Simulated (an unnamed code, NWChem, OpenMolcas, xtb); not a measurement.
# Redistribution: C4H3F3 + CHBrCl2 → C4H4F2 + CBrCl2F

Species: C4H3F3 `FC1=CCC1(F)F`, singlet; CHBrCl2 (bromodichloromethane) `ClC(Cl)Br`, singlet; C4H4F2 `FC1(F)C=CC1`, singlet; CBrCl2F (bromodichlorofluoromethane) `FC(Cl)(Cl)Br`, singlet. The partners trade F for H; both sit on C, so the bond types are kept.

Shapes, held fixed at every level: PBE0-D4/def2-TZVP. Programs: unnamed code, NWChem 7.3.0, OpenMolcas 26.06, xtb 6.7.1. A level may come from different programs for different species; with the same settings they agree closely. The zero-point and thermal change to 298 K, harmonic and unscaled (PBE0-D4/def2-TZVP), is -3.6 kJ/mol.

| level | kind | ΔH(298 K) (kJ/mol) | less CCSD(T)/def2-TZVPP |
| --- | --- | --- | --- |
| GFN2-xTB | semi-empirical | +3.0 | -2.2 |
| HF/def2-SVP | Hartree–Fock | +6.7 | +1.5 |
| B3LYP/6-31G* (Cartesian functions) | global hybrid | +11.4 | +6.2 |
| PBE0-D4/def2-TZVPP | global hybrid | +6.6 | +1.4 |
| r2SCAN0-D4/def2-TZVPP | global hybrid | +3.5 | -1.7 |
| wB97M-V/def2-TZVPP | range-separated hybrid | +0.1 | -5.1 |
| B2PLYP/def2-TZVPP | double hybrid | +5.0 | -0.2 |
| CCSD(T)/def2-SVP | coupled cluster or CI | -3.6 | -8.8 |
| CCSD(T)/def2-TZVPP | coupled cluster or CI | +5.2 | 0.0 |

The highest level, CCSD(T)/def2-TZVPP, gives ΔH(298 K) = +5.2 kJ/mol; the levels span -3.6 to +11.4. They disagree on the sign: 8 of 9 are positive. The column of differences is taken from that level and isn't an error. No measured value is set beside it here. Relativity is left out for Br. Outer-core shells of Br are correlated, in sets that cover them unevenly.

Cost: PBE0-D4/def2-TZVP vibrational analysis in the unnamed code (4 runs, 5 to 10 atoms), 30 s to 2.9 min each on 4 threads. Some hosts were shared, so the times are rough. The unnamed code was a development build.
